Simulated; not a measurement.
Exchange energies: the exact (Fock) value of the Kohn-Sham orbitals and density-functional approximations, in hartree. Species: Cu [Ar] 3d10 4s1; Eu2+ [Xe] 4f7; Ga+ [Ar] 3d10 4s2; Al3+ [Ne]; Cs [Xe] 6s1. Method: non-relativistic Kohn-Sham, exchange-only LDA, spin-polarised, spherical densities, point nucleus; computed with a radial shooting solver on a logarithmic mesh with Libxc functionals. Every spin shell is full or empty, so the densities are truly spherical. Functionals are evaluated on that one density, not self-consistently.

functional	Cu	Eu2+	Ga+	Al3+	Cs
exact	-65.4144	-229.934	-73.0515	-17.3460	-183.890
LDA	-61.758	-220.27	-68.950	-15.854	-175.29
PBE	-65.473	-229.37	-72.966	-17.239	-183.11
PBEsol	-63.951	-225.57	-71.317	-16.699	-179.85
PW91	-65.762	-230.31	-73.285	-17.310	-183.88
PW86	-65.875	-229.59	-73.375	-17.436	-183.45
OPTX	-66.158	-233.81	-73.789	-17.348	-186.30
WC	-65.042	-228.56	-72.507	-17.040	-182.37
B86b	-65.812	-230.26	-73.334	-17.355	-183.86
G96	-65.935	-231.21	-73.488	-17.367	-184.54
APBE	-66.075	-230.90	-73.618	-17.445	-184.42
revTPSS	-65.245	-228.12	-72.691	-17.293	-182.16

Time and hardware: 5 timed runs behind this took 0.15 to 0.38 s of wall time each (median 0.28 s), on one thread (processor not recorded).
